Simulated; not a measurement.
The numbers below are computed, except where a source is named.
Species: Li2+. Configuration: 1s1.

Level of theory: Dirac Kohn-Sham, LDA (Slater exchange, Perdew-Wang correlation), spin-unpolarised, spherical densities, finite nucleus; Fermi nuclear charge, rms radius 2.444 fm (a radial shooting solver on a logarithmic mesh with Libxc functionals).

Energy parts (hartree):
total: -4.27143
kinetic: 4.23185
electron-nucleus: -8.72713
Hartree: 0.90370
exchange-correlation: -0.67984

Orbitals (lengths in bohr, moments of r in powers of bohr):
1s1/2: occ. 1; eigenvalue (hartree) -3.58082; <r^2> 0.3635

The highest occupied level is 1s1/2 at -97.439 eV. For comparison, the ionisation energy in NIST's Atomic Spectra Database is 122.45 eV (theoretical). In exact Kohn-Sham theory the highest level is minus the ionisation energy, but local and semilocal functionals leave it too shallow, through self-interaction and a potential that decays too fast; potentials with the right tail come closer. The electron density at the nucleus is 8.125 e/bohr^3.

Beside tabulated values, note that spin-unpolarised runs miss the spin-polarisation part of the exchange energy of open shells.

Timing: the run behind this took 0.02 s on one thread (processor not recorded).
